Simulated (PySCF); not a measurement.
Magnetisability: SMILES C#CC(=C)C/C(C)=C/Cl, C8H9Cl

Cartesian coordinates in Å; atom numbers follow the order of the lines, from 1:
```xyz
18

C     2.4891   -1.2343   -1.0511
C     1.8846   -0.3720   -0.4749
C     1.1575    0.6240    0.2225
C     1.4780    1.9113    0.1284
C    -0.0044    0.1168    1.0433
C    -1.0554   -0.4541    0.1253
C    -1.8766    0.5456   -0.6225
C    -1.1690   -1.7680   -0.0054
Cl   -2.2929   -2.5400   -1.0625
H     3.0244   -1.9754   -1.5657
H     2.3052    2.2442   -0.4750
H     0.9262    2.6688    0.6590
H    -0.4257    0.9425    1.6193
H     0.3512   -0.6534    1.7309
H    -2.4905    1.1196    0.0719
H    -2.5267    0.0575   -1.3423
H    -1.2245    1.2429   -1.1477
H    -0.5593   -2.4696    0.5416
```

The calculation used GIAO OLYP/ANO-RCC-VDZP magnetisability, rotational g tensor and spin-rotation constants, non-relativistic, gas phase in PySCF 2.14.0. Geometry: GFN2-xTB.

Problem. How diamagnetic is it, and how anisotropic?

Solution. Isotropic -1471 × 10⁻³⁰ J/T², or -88.6 × 10⁻⁶ cm³/mol; principal values -1548, -1490, -1377 × 10⁻³⁰ J/T², anisotropy 151 × 10⁻³⁰ J/T² (root of half the summed squared differences of the principal values). The susceptibility is in cgs units.

Problem. Split it along the inertial axes a, b, c into diamagnetic and paramagnetic parts about the centre of mass, with the quadrupole moment.

Solution. 
```tsv
axis	χ (10⁻⁶ cm³/mol)	diamagnetic (10⁻⁶ cm³/mol)	paramagnetic (10⁻⁶ cm³/mol)	summed x² of all electrons (Å²)	quadrupole Θ (D Å)
a	-88.1	-676.2	588.1	315.1	-7.30
b	-86.3	-1508.3	1422.0	119.0	+7.89
c	-91.4	-1841.6	1750.2	40.4	-0.58
```
Anisotropies 2χaa − χbb − χcc = +1.5 and 2χbb − χaa − χcc = +6.9 × 10⁻⁶ cm³/mol. Θ is traceless in Buckingham's convention.

Problem. And the rotational g tensor?

Solution. 
| axis | rotational constant (GHz) | g | nuclear part | electronic part |
| --- | --- | --- | --- | --- |
| a | 2.2332 | -0.0134 | 0.6035 | -0.6170 |
| b | 0.8132 | -0.0090 | 0.5342 | -0.5433 |
| c | 0.6636 | -0.0042 | 0.5414 | -0.5456 |

Asymmetric top; isotopes 12C, 35Cl, 1H; no vibrational averaging.

Run time: the PySCF run behind this (18 atoms in its input) took 4.4 min of wall time on one thread of Arm Neoverse N1, with a peak memory of 0.71 GiB. The host was shared with other jobs, which can slow a run.
